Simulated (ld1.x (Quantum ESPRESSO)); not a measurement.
PBEsol PAW dataset for Zn, non-relativistic all-electron reference.

ld1.x (Quantum ESPRESSO) 7.5 input, shortened:

```
&input
   title='Zn', zed=30., rel=0, dft='PBESOL', iswitch=3,
   config='[Ar] 3d10 4s1 4p0'
 /
 &inputp
   pseudotype=3, lpaw=.true., tm=.true., lloc=-1, rcloc=1.15,
   nlcc=.true., new_core_ps=.true., rcore=0.65,
   which_augfun='BG', rmatch_augfun=0.70
 /
6
4S  1  0   1.00   0.00  1.40  1.60  0.0
4S  1  0   0.00   2.60  1.40  1.60  0.0
3P  2  1   6.00   0.00  1.05  1.15  0.0
4P  3  1   0.00   0.00  1.05  1.15  0.0
3D  3  2  10.00   0.00  0.95  1.00  0.0
3D  3  2   0.00  -0.10  0.95  1.00  0.0
 &test
   configts(1)='3p6 3d10 4s1 4p0'
 /
```

All-electron outer shells of the reference configuration (PBEsol, non-relativistic, ld1.x):

| shell | level (eV) | outermost node (bohr) | outermost maximum (bohr) |
| --- | --- | --- | --- |
| 3s | -134.29 | 0.28 | 0.60 |
| 3p | -91.81 | 0.25 | 0.60 |
| 3d | -20.11 | – | 0.56 |
| 4s | -13.69 | 0.86 | 2.01 |
| 4p | -7.69 | 0.92 | 2.55 |

Problem. Is a potential produced?

Solution. No. ld1.x (Quantum ESPRESSO) 7.5 stopped with "run_pseudo: Errors in PS-KS equation": the pseudo-atom solver did not find the valence states with the expected number of nodes, which is the usual sign of a ghost state. Before that it printed "Warning: n=1, l=0 expected 0 nodes, found 1".

Cost: the run behind this lasted 0.72 s of wall time on one thread (processor not recorded).
